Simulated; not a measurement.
One start relaxed at several levels (unnamed code in def2-TZVP; the program runs unrestricted): [VO]+, multiplicity 3.

```xyz
2

V     -0.0038    -0.0030    -1.0011
O      0.0038     0.0030     1.0011
```
Charge +1, spin multiplicity 3.

Bonds are judged by distance (1.2 times the sum of covalent radii, 1.32 for bridging hydrogen, 1.5 where pieces are held stiffly; atoms across a flat four-ring of two O, N, S or halogen bridges, and doubly bridged s-block atoms, are not joined).

The multiplicity alone is fixed; the levels may sit in different spatial states. CCSD(T) was run as well and is left out as doubtful (T1 = 0.091).

```csv
level,first stationary point,lowering from it (kcal/mol),final structure,point group,O–V bonds (Å),lowest mode (cm⁻¹),"rough cost (core-s, shared machine)"
PBE,minimum,0.0,same bonds,C∞v,1.546,1112,40
r2SCAN,minimum,0.0,same bonds,C∞v,1.540,1124,100
B3LYP (VWN5),minimum,0.0,same bonds,C∞v,1.537,1140,80
PBE0,minimum,0.0,same bonds,C∞v,1.525,1165,60
```

No other multiplicity that converged ends lower.
PBE: At the end point <S²> = 2.04.
r2SCAN: At the end point <S²> = 2.08.
B3LYP (VWN5): At the end point <S²> = 2.05.
PBE0: At the end point <S²> = 2.06.
